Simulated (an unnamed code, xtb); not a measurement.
PBE against B3LYP (VWN5) for GaF(OH)2, multiplicity 1. Each level is taken at its own relaxed geometries (xtb for GFN2-xTB; the unnamed code for the rest; where no basis is named, def2-TZVP; correlated levels with the program's default frozen cores; DFT functionals carry a dispersion term only where D3 is named).

The structure compared is the lowest at B3LYP (VWN5) among those that both levels reach and that pass the checks made (modes over 15 cm⁻¹, clear bonding, no singlet with degenerate open orbitals and, where defined, T1 under 0.022 for singlets or 0.03 for open shells and <S²> within 0.1 of the pure value). Its geometry at B3LYP (VWN5):

```xyz
6

Ga     0.0813     0.0000     0.0095
F      1.8334     0.0000     0.2180
O     -0.7740     1.5492    -0.0924
H     -0.1834     2.3074    -0.0214
O     -0.7740    -1.5492    -0.0924
H     -0.1834    -2.3074    -0.0214
```
Charge 0, spin multiplicity 1.

| quantity | GFN2-xTB | PBE | B3LYP (VWN5) | MP2 | PBE − B3LYP (VWN5) |
|---|---|---|---|---|---|
| [OH][Ga]([OH])[F] (Cs) above [OH][Ga]([OH])[F] (C2v) [another conformation, H–O–Ga–O torsions 0/180° against 180°] (kcal/mol) | 0.1 | 0.3 | 0.2 | 0.1 | +0.1 |
| mean F–Ga bond (Å) | 1.758 | 1.778 | 1.764 | 1.754 | +0.013 |
| mean O–Ga bond (Å) | 1.726 | 1.785 | 1.773 | 1.765 | +0.012 |
| mean O–H bond (Å) | 0.960 | 0.973 | 0.964 | 0.966 | +0.009 |
| highest mode (cm⁻¹) | 3559 | 3722 | 3828 | 3841 | -106 |
| harmonic zero-point energy (kcal/mol) | 15.86 | 17.73 | 18.18 | 18.28 | -0.45 |

Energy differences are electronic, without zero-point terms. The ab initio and DFT runs are restricted. MP2 started from a stationary point reached with B3LYP (VWN5)/def2-TZVP. Only some starts were tried; other isomers or loose complexes may lie lower. Modes are matched by rank, not by symmetry. 

B3LYP (VWN5) is itself an approximate functional, so these are differences between two approximations. Differences are taken before rounding.
Bonds are judged by distance (1.2 times the sum of covalent radii, 1.32 for bridging hydrogen, 1.5 where pieces are held stiffly; atoms across a flat four-ring of two O, N, S or halogen bridges, and doubly bridged s-block atoms, are not joined).
